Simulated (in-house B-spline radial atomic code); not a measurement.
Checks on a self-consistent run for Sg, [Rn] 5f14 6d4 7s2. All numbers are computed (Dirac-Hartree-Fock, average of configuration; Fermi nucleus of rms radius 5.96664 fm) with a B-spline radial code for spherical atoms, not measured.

```tsv
orbital	q	ε (Eh)	<1/r>	<r²>	small-component weight
1s1/2	2	-6103.87883	162.551	0.000170397	0.17902
2s1/2	2	-1215.89675	42.6798	0.0024448	0.043542
2p1/2	2	-1178.44503	42.8606	0.00161815	0.043922
2p3/2	4	-885.29381	26.9011	0.00276674	0.034522
3s1/2	2	-324.13298	15.1739	0.0159901	0.015229
3p1/2	2	-306.72419	15.1236	0.0141228	0.015242
3p3/2	4	-236.19486	10.8918	0.0200793	0.012485
3d3/2	4	-209.55654	10.7721	0.0148334	0.01234
3d5/2	6	-196.77751	10.0664	0.0163702	0.01172
4s1/2	2	-91.35899	6.47383	0.0723031	0.0057987
4p1/2	2	-83.07260	6.3748	0.0708085	0.0057096
4p3/2	4	-63.23204	4.96546	0.0948572	0.0047071
4d3/2	4	-50.34790	4.78773	0.0912094	0.0044656
4d5/2	6	-46.94808	4.53731	0.0983496	0.0042331
5s1/2	2	-22.88633	2.93253	0.291134	0.0020493
5p1/2	2	-19.26711	2.82164	0.306913	0.0019425
5p3/2	4	-13.91650	2.28969	0.408378	0.0015556
4f5/2	6	-30.00723	4.30314	0.0862668	0.0038634
4f7/2	8	-29.04312	4.20979	0.0894511	0.0037669
5d3/2	4	-8.57947	2.07275	0.479791	0.0013193
5d5/2	6	-7.77911	1.97084	0.519578	0.0012304
6s1/2	2	-3.87733	1.25354	1.34288	0.00054231
6p1/2	2	-2.61235	1.14165	1.59649	0.00046134
6p3/2	4	-1.60327	0.896578	2.37912	0.00030651
5f5/2	6	-1.58476	1.543	0.845453	0.00079718
5f7/2	8	-1.44005	1.49995	0.894281	0.00076036
6d3/2	1.6	-0.29717	0.592986	5.79899	0.00013325
6d5/2	2.4	-0.25697	0.545331	6.81285	0.00011136
7s1/2	2	-0.31888	0.406589	11.1717	6.1835e-05
```

Electron-electron repulsion V_ee = 14200.3299 hartree.

(1) What total energy follows from the eigenvalues?

(2) Does the Dirac virial theorem hold?

(3) What diamagnetic shielding (Lamb formula) and susceptibility (Langevin formula) do the radii give?

Answers

(1) The eigenvalues count the repulsion twice, so E = Σqε - V_ee = -26523.378 - 14200.330 = -40723.708 hartree; the run printed -40723.708.

(2) For a point nucleus E = -2c²Σq·w, with w the small-component weight. Here Σq·w = 1.0816 and c = 137.0360, so the ratio E/(-2c²Σq·w) is 1.002495; the finite nucleus accounts for the departure from 1.

(3) σ = (α²/3)Σq<1/r> = 1036.35/(3·137.036²) = 18396 ppm, and χ = -0.79199×10⁻⁶·Σq<r²> = -68.61×10⁻⁶ cm³/mol with Σq<r²> = 86.632 bohr². Both are non-relativistic formulas without the paramagnetism of open shells; for so heavy an element the full relativistic shielding is larger by tens of per cent and can be twice as large.

Time and hardware: a run of the calculation behind this took 2.9 s of wall time on one thread (processor not recorded).
